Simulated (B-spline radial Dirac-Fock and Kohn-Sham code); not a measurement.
# Magnetic form factor of the 3d shell of Pa⁶⁹⁺

System: Pa⁶⁹⁺, 1s2 2s2 2p6 3s2 3p6 3d4.

Input file task.json (cfg lists n, l and occupation; rrms is the nuclear radius in fm):

```json
{"items": [{
  "Z": 91,
  "q": 69,
  "cfg": [[1, 0, 2], [2, 0, 2], [2, 1, 6], [3, 0, 2], [3, 1, 6], [3, 2, 4]],
  "A": 231,
  "rrms": 5.6995,
  "do": ["scatter"],
  "s": [0.0, 0.05, 0.1, 0.15, 0.2, 0.25, 0.3, 0.35, 0.4, 0.45, 0.5, 0.6, 0.7, 0.8, 0.9, 1.0, 1.1, 1.2, 1.4, 1.6, 1.8, 2.0, 2.5, 3.0, 3.5, 4.0, 5.0, 6.0],
  "pz": [0, 0.1, 0.2, 0.3, 0.4, 0.5, 0.6, 0.8, 1.0, 1.2, 1.4, 1.6, 1.8, 2.0, 2.5, 3.0, 4.0, 5.0, 7.0, 10.0, 15.0, 20.0, 30.0, 40.0, 60.0, 100.0],
  "hv_scatter": [2000, 8047.8, 17479.3, 20000, 30000, 50000, 100000, 500000]
}]}
```

Launch: `python xray_run.py task.json out`

The computed values come from a B-spline atomic structure program: Dirac-Fock densities. ⟨j_K⟩ is the integral of the 3d radial density with the spherical Bessel function j_K(4πsr), s = sin θ/λ.

| s (Å⁻¹) | ⟨j0⟩ | ⟨j2⟩ | ⟨j4⟩ |
| --- | --- | --- | --- |
| 0 | 1.0000 | 0.0000 | 0.0000 |
| 0.05 | 0.9996 | 0.0001 | 0.0000 |
| 0.1 | 0.9985 | 0.0006 | 0.0000 |
| 0.15 | 0.9967 | 0.0013 | 0.0000 |
| 0.2 | 0.9942 | 0.0023 | 0.0000 |
| 0.25 | 0.9909 | 0.0036 | 0.0000 |
| 0.3 | 0.9870 | 0.0052 | 0.0000 |
| 0.35 | 0.9823 | 0.0070 | 0.0000 |
| 0.4 | 0.9770 | 0.0092 | 0.0000 |
| 0.45 | 0.9710 | 0.0115 | 0.0001 |
| 0.5 | 0.9643 | 0.0142 | 0.0001 |
| 0.6 | 0.9490 | 0.0202 | 0.0002 |
| 0.7 | 0.9312 | 0.0271 | 0.0003 |
| 0.8 | 0.9111 | 0.0349 | 0.0005 |
| 0.9 | 0.8888 | 0.0433 | 0.0008 |
| 1 | 0.8646 | 0.0525 | 0.0012 |
| 1.1 | 0.8386 | 0.0622 | 0.0018 |
| 1.2 | 0.8110 | 0.0723 | 0.0024 |
| 1.4 | 0.7518 | 0.0933 | 0.0043 |
| 1.6 | 0.6887 | 0.1148 | 0.0069 |

Radial moments of the shell: ⟨r²⟩ = 0.01974, ⟨r⁴⟩ = 0.0006509, ⟨r⁶⟩ = 3.229e-05 in powers of bohr.
